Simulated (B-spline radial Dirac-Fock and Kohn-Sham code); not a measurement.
## Compton profile of Am⁶¹⁺

System: Am⁶¹⁺ in the configuration [Ar] 3d10 4s2 4p4.

Model: the impulse approximation on Dirac-Fock densities. Program: a B-spline atomic structure program. pz is in atomic units of momentum; subshell profiles are per electron, for a selection of subshells; open shells are spread over both j values by their weights.

```
 pz   J total   J 3d3/2   J 4s1/2   J 4p3/2
  0     1.120    0.0227    0.0920    0.0627
0.5     1.118    0.0227    0.0908    0.0627
0.6     1.116    0.0227    0.0903    0.0627
0.8     1.113    0.0227    0.0891    0.0627
  1     1.109    0.0227    0.0875    0.0627
1.2     1.105    0.0227    0.0856    0.0626
1.4     1.099    0.0227    0.0834    0.0625
1.6     1.093    0.0227    0.0809    0.0624
1.8     1.085    0.0227    0.0782    0.0622
  2     1.077    0.0227    0.0753    0.0620
2.5     1.054    0.0227    0.0674    0.0610
  3     1.027    0.0227    0.0589    0.0593
  4    0.9613    0.0227    0.0424    0.0538
  5    0.8882    0.0226    0.0288    0.0456
  7    0.7453    0.0225    0.0148    0.0262
 10    0.5887    0.0216    0.0126   0.00905
 15    0.4107    0.0176   0.00616   0.00656
 20    0.2668    0.0118   0.00173   0.00327
 30    0.1186   0.00377   0.00120  0.000535
 40   0.06047   0.00105  0.000393  0.000478
 60   0.02081  9.73e-05  4.70e-05  0.000163
100  0.005104  2.67e-06  3.18e-05  1.28e-05
```

J(0) = 1.120. The 4s1/2 subshell gives the largest part, 16 %.

Mean momentum ⟨p⟩ by subshell (a.u.): 1s1/2 119, 2s1/2 42.2, 2p1/2 54.5, 2p3/2 43.0, 3s1/2 21.3, 3p1/2 25.2, 3p3/2 21.9, 3d3/2 26.1, 3d5/2 25.1, 4s1/2 13.1, 4p1/2 14.7, 4p3/2 13.5.

Values without a named source are computed, but for edge energies of neutral atoms, which are taken from tables.
